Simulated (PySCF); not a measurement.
## Heavy-atom effects in SMILES FC(F)(F)Br, CBrF3

Cartesian coordinates in Å; atom numbers follow the order of the lines, from 1:
```xyz
5

F    -0.5674   -0.6174   -1.0808
C    -0.1092   -0.0018   -0.0096
F    -0.6009   -0.5889    1.0626
F    -0.5096    1.2531   -0.0319
Br    1.8206   -0.0789    0.0219
```

Level of theory for the GIAO shieldings: PBE/pcSseg-1 (x2c-TZVPall-2c with s functions decontracted on Br), gas phase, Gaussian nuclear model, PBE0-D3(BJ)/def2-SVP geometry (PySCF 2.14 with density-fitted X2C routines).

Equivalent atoms are averaged.

Isotropic shieldings, scalar-relativistic X2C:
```json
{"atoms": "Br5", "σ (ppm)": "1645"}
{"atoms": "F1/F3/F4", "σ (ppm)": "176.3"}
{"atoms": "C2", "σ (ppm)": "32.5"}
```

Task: What does spin–orbit coupling add to each value?

Result: 
```
   atoms  place against the nearest atom past Zn  spin change  σ, full (ppm)
     Br5                                  itself         +333           1978
F1/F3/F4                            2 bonds away         +2.1          178.4
      C2                                  bonded        +23.0           55.6
```

Spin change: spin–orbit X2C less spin-free X2C; at a heavy nucleus it also holds the spin-dependent field terms, which shield all compounds of the element alike (a few ppm at F already). At C2 (bonded): shielded by 23.0 ppm, so its chemical shift falls against a spin-free estimate.

Task: How much does spin–orbit coupling lower the total energy, and what happens to the HOMO–LUMO gap?

Result: With screened-nuclear spin–orbit coupling the energy falls by 2.1 eV, nearly all of it in the cores of the heavy atoms; the gap goes from 5.81 to 5.66 eV.

Of two timed runs behind this (inputs of 5 atoms), the shorter took 6.5 s of wall time and the longer 16 s, on one thread of Arm Neoverse V1. The hosts were shared with other jobs, which can slow a run.
